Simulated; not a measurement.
Results of a calculation; reference values are marked as such.
Species: the radium ion Ra85+. Configuration: [He] 2s1.

Code: a radial shooting solver on a logarithmic mesh with Libxc functionals. Model: Dirac Kohn-Sham, exchange-only PBE, spin-unpolarised, spherical densities, finite nucleus; Fermi nuclear charge, rms radius 5.7211 fm.

Energy parts (eV):
| part | energy |
|---|---|
| total | -266050.56 |
| kinetic | 347094.50 |
| electron-nucleus | -616114.26 |
| Hartree | 5054.63 |
| exchange | -2085.43 |

Orbitals (lengths in bohr, moments of r in powers of bohr):
orbital  occ.  eigenvalue (eV)  <1/r>  small-component weight
1s1/2       2        -116100.2  113.8                1.15e-01
2s1/2       1        -29351.87  29.83                2.91e-02

The highest occupied level is 2s1/2 at -29352 eV. Summed over all electrons, <r^2> = 0.004624 bohr^2, which gives a Langevin (diamagnetic) susceptibility term of -0.00366 x 10^-6 cm^3/mol.

Time and hardware: the calculation behind this needed 0.01 s of wall time on one thread (processor not recorded).
